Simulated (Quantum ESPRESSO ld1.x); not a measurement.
Problem. The mean radii <r> (bohr) of the occupied orbitals of an atom or ion are listed with their occupations. Calculated with ld1.x of Quantum ESPRESSO 7.5: Dirac Kohn-Sham, LDA (Slater exchange, Perdew-Zunger correlation), spin-unpolarised, spherical densities, point nucleus.

orbital  occ.      <r>
1s1/2       2  0.01300
2s1/2       2  0.05374
2p1/2       2  0.04333
2p3/2       4  0.05399
3s1/2       2   0.1402
3p1/2       2   0.1314
3p3/2       4   0.1506
3d3/2       4   0.1296
3d5/2       6   0.1351
4s1/2       2   0.3037
4p1/2       2   0.3014
4p3/2       4   0.3388
4d3/2       4   0.3340
4d5/2       6   0.3450
4f5/2       6   0.3308
4f7/2       8   0.3361
5s1/2       2   0.6227
5p1/2       2   0.6440
5p3/2       4   0.7200
5d3/2       4   0.7868
5d5/2       6   0.8109
6s1/2       2    1.241
6p1/2       2    1.320
5f5/2       2    1.005

Name the element and its charge. Open shells, if any, fill j = l - 1/2 first.

Solution. Z = 95, americium, charge +11: Am11+ in [Hg] 5f2 6p2. The 1s radius gives Z: for a bare nucleus <r> = (2 gamma + 1)/(2Z) with gamma = sqrt(1 - (Z/c)^2), 0.01285 bohr for Z = 95, and screening makes it slightly larger (0.01300 here). The occupations add up to 84, and the charge is Z minus that.

Time and hardware: the calculation behind this took 0.85 s of wall time on one thread (processor not recorded).
